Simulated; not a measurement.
The numbers below are computed, except where a source is named.
Species: the actinium ion Ac40+. Configuration: [Kr] 4d10 4f3.

Code: a radial shooting solver on a logarithmic mesh with Libxc functionals. Model: scalar-relativistic Kohn-Sham, SCAN, spin-unpolarised, spherical densities, finite nucleus; meta-GGA in the generalised Kohn-Sham scheme; Fermi nuclear charge, rms radius 5.6697 fm.

Energy parts (eV):
part                       energy
total                  -673500.27
kinetic                 784966.03
electron-nucleus      -1613639.71
Hartree                 165482.41
exchange-correlation    -10308.99

Orbitals (lengths in bohr, moments of r in powers of bohr; r(max) is where P^2 peaks):
orbital  occ.  eigenvalue (eV)  <1/r>    r(max)
1s          2        -108751.7  115.7  0.008615
2s          2        -21449.98  27.27   0.05076
2p          6        -18279.81  23.16   0.04302
3s          2        -6578.595  10.14    0.1431
3p          6        -5683.560  8.972    0.1449
3d         10        -4871.602  8.339    0.1185
4s          2        -2718.476  4.644    0.3119
4p          6        -2404.168  4.192    0.3283
4d         10        -2084.517  3.875    0.3260
4f          3        -1770.057  3.615    0.2730

The highest occupied level is 4f at -1770.1 eV. The density falls to 0.001 e/bohr^3 at r = 0.99 bohr.

Empty levels of this run are not shown, since the potential may be unsettled where no density lies.

Run time: the calculation behind this took 0.15 s on one thread (processor not recorded).
